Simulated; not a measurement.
One change: `S[SiH2]BCCl` becomes `S[SiH2]BCl`.

PBE0-D4/def2-TZVP geometries, multiplicity 1. Each molecule was computed in one conformer, which needn't be the lowest. `S[SiH2]BCCl` holds a close contact that its SMILES doesn't draw: Cl···B 2.14 Å.

```tsv
property	`S[SiH2]BCCl`
HOMO–LUMO gap (PBE/def2-TZVPP) / eV	3.85
HOMO–LUMO gap (ωB97M-V/def2-TZVPP) / eV	10.10
LUMO energy (PBE/def2-TZVPP) / eV	-2.06
HOMO energy (ωB97M-V/def2-TZVPP) / eV	-9.28
size of the dipole moment (ωB97M-V/def2-TZVPP) / D	2.28
LUMO energy (B3LYP/def2-TZVPP) / eV	-1.29
```

Question: Give the same properties after the change, and the shifts. (Best estimate.)

Answer: The calculation gave: 
| property | `S[SiH2]BCl` | shift |
| --- | --- | --- |
| HOMO–LUMO gap (PBE/def2-TZVPP) / eV | 2.87 | -0.98 |
| HOMO–LUMO gap (ωB97M-V/def2-TZVPP) / eV | 9.03 | -1.07 |
| LUMO energy (PBE/def2-TZVPP) / eV | -3.30 | -1.24 |
| HOMO energy (ωB97M-V/def2-TZVPP) / eV | -9.45 | -0.17 |
| size of the dipole moment (ωB97M-V/def2-TZVPP) / D | 0.86 | -1.42 |
| LUMO energy (B3LYP/def2-TZVPP) / eV | -2.56 | -1.27 |

With PBE0 the HOMO falls by 0.22 eV and the LUMO falls by 1.31 eV, so the gap narrows by about 1.09 eV. PBE moves the HOMO by -0.26 eV and ωB97M-V by -0.17 eV. Dipoles are sizes alone; their direction can turn.

B3LYP here is the variant with VWN-RPA as its local correlation; programs differ in this.

Positive LUMOs are unbound, so they and the gaps depend on the basis.

Wall times of runs on species here (8 to 11 atoms): PBE0-D4/def2-TZVPP single point (2 runs), 2.7 to 4.4 s each on 2 to 4 threads; B97M-V/def2-TZVPP single point, 7.5 s on 2 threads; PBE0-D4/def2-TZVP relaxation (2 runs), 36 to 45 s each on 2 to 4 threads; PBE0-D4/def2-TZVP vibrational analysis, 93 s on 2 threads. They ran on AMD EPYC 9R14 or Arm Neoverse V1. The hosts were shared with other jobs. The program was a development build.
